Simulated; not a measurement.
All-electron atom: K V in [Ne] 3s2 3p3 (the NIST ground configuration).

All-electron calculation, non-relativistic Kohn-Sham, PBE, spin-polarised, spherical densities, point nucleus; open shells are filled with parallel spins first. Program: a radial shooting solver on a logarithmic mesh with Libxc functionals.

Energy parts (eV):
total: -16176.416
kinetic: 16162.283
electron-nucleus: -37483.747
Hartree: 6003.237
exchange-correlation: -858.189

Orbitals (lengths in bohr, moments of r in powers of bohr):
orbital,occ.,eigenvalue (eV),<r^4>
1s up,1,-3571.094,0.0002048
1s down,1,-3570.183,0.0002047
2s up,1,-413.9214,0.05728
2s down,1,-413.1001,0.05678
2p up,3,-343.8648,0.04822
2p down,3,-342.6939,0.04777
3s up,1,-91.1121,3.768
3s down,1,-85.7820,3.963
3p up,3,-73.3501,5.013
3p down,0,-68.2188,5.439

The highest occupied level is 3p up at -73.350 eV. Spin moment in Bohr magnetons: 3.

Run time: the calculation behind this took 0.19 s on one thread (processor not recorded).
